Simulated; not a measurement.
Species: Ac24+. Configuration: [Kr] 4d10 4f14 5s1.5 5p3 6s0.5 (fractional occupations, a model configuration).

Calculated with a radial shooting solver on a logarithmic mesh with Libxc functionals: Dirac Kohn-Sham, B86b exchange with PBE correlation, spin-unpolarised, spherical densities, finite nucleus; open shells fill j = l - 1/2 first; Fermi nuclear charge, rms radius 5.6697 fm.

Energy parts (hartree):
| part | energy |
|---|---|
| total | -25542.2494 |
| kinetic | 30767.5796 |
| electron-nucleus | -64007.2466 |
| Hartree | 8126.4476 |
| exchange-correlation | -429.0301 |

Orbitals (lengths in bohr, moments of r in powers of bohr):
| orbital | occ. | eigenvalue (hartree) | <r^4> |
|---|---|---|---|
| 1s1/2 | 2 | -3946.069 | 2.336e-07 |
| 2s1/2 | 2 | -745.8829 | 0.00003220 |
| 2p1/2 | 2 | -719.9039 | 0.00001856 |
| 2p3/2 | 4 | -600.4062 | 0.00003329 |
| 3s1/2 | 2 | -202.1199 | 0.001145 |
| 3p1/2 | 2 | -190.2038 | 0.0009749 |
| 3p3/2 | 4 | -162.8585 | 0.001493 |
| 3d3/2 | 4 | -143.5782 | 0.0009520 |
| 3d5/2 | 6 | -137.9249 | 0.001077 |
| 4s1/2 | 2 | -65.92529 | 0.02321 |
| 4p1/2 | 2 | -60.57327 | 0.02370 |
| 4p3/2 | 4 | -53.47280 | 0.03467 |
| 4d3/2 | 4 | -44.81930 | 0.03637 |
| 4d5/2 | 6 | -43.48591 | 0.04036 |
| 4f5/2 | 6 | -32.13725 | 0.04172 |
| 4f7/2 | 8 | -31.79168 | 0.04374 |
| 5s1/2 | 1.5 | -28.92605 | 0.3319 |
| 5p1/2 | 2 | -26.73240 | 0.3746 |
| 5p3/2 | 1 | -24.69206 | 0.5040 |
| 5d3/2 | 0 | -21.23651 | 0.6468 |
| 5d5/2 | 0 | -20.86153 | 0.6959 |
| 5f5/2 | 0 | -16.69714 | 1.037 |
| 5f7/2 | 0 | -16.60528 | 1.065 |
| 6s1/2 | 0.5 | -16.43682 | 2.685 |
| 6p1/2 | 0 | -15.41502 | 3.087 |
| 6p3/2 | 0 | -14.54092 | 3.877 |
| 7s1/2 | 0 | -10.64863 | 14.05 |

The highest occupied level is 6s1/2 at -447.27 eV. The configuration is held as typed, so some empty levels lie below it. Summed over all electrons, <r^2> = 8.528 bohr^2, which gives a Langevin (diamagnetic) susceptibility term of -6.75 x 10^-6 cm^3/mol.

Run on one thread of a shared host, so times are rough (Arm Neoverse N1): 0.21 s of CPU time, 0.21 s wall, 14 iterations on 2189 mesh points.
